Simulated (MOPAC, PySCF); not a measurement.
C3H8Si, SMILES `C=[SiH]CC` (C–Si–C–C torsion 0°), neutral singlet in the gas phase. 

Cartesian coordinates (Å):
SMILES: C=[SiH]CC
```xyz
12

C      1.6161    -0.2147    -1.3107
Si     0.9360     0.8732    -0.1965
C     -0.6268     0.5562     0.7743
C     -1.2670    -0.7969     0.4843
H      1.1767    -1.1805    -1.5325
H      2.5272     0.0172    -1.8500
H      1.5753     2.1838     0.0731
H     -0.3863     0.6528     1.8393
H     -1.3269     1.3720     0.5600
H     -1.5358    -0.8902    -0.5700
H     -0.5851    -1.6165     0.7203
H     -2.1755    -0.9380     1.0741
```
Charge 0, multiplicity 1.

All levels are single points at this geometry (PBE0-D3(BJ)/def2-TZVP); Pople sets use spherical d functions. Orbital energies aren't observables, and empty levels follow the basis.

B3LYP/6-311+G** in PySCF gives dipole (D) = 1.74.

Task: Estimate the dipole (D) from each of these levels: PBE-D3(BJ)/def2-TZVP in PySCF; PBE0-D3(BJ)/def2-TZVP in PySCF; ωB97X-D3(BJ)/def2-TZVP in PySCF; B3LYP/3-21G in PySCF; B3LYP/LANL2DZ in PySCF; BP86/6-31G* in PySCF; M06-2X/6-31G* in PySCF; PBE/6-31G* in PySCF; SVWN5/6-31G* in PySCF; HF/6-31G* in PySCF; HF/STO-3G in PySCF; AM1 in MOPAC.

Result: 
```
level                            dipole (D)
-------------------------------  ----------
PBE-D3(BJ)/def2-TZVP in PySCF          1.66
PBE0-D3(BJ)/def2-TZVP in PySCF         1.76
ωB97X-D3(BJ)/def2-TZVP in PySCF        1.88
B3LYP/3-21G in PySCF                   1.21
B3LYP/LANL2DZ in PySCF                 1.46
BP86/6-31G* in PySCF                   1.36
M06-2X/6-31G* in PySCF                 1.44
PBE/6-31G* in PySCF                    1.36
SVWN5/6-31G* in PySCF                  1.37
HF/6-31G* in PySCF                     1.63
HF/STO-3G in PySCF                     1.44
AM1 in MOPAC                           0.33
```
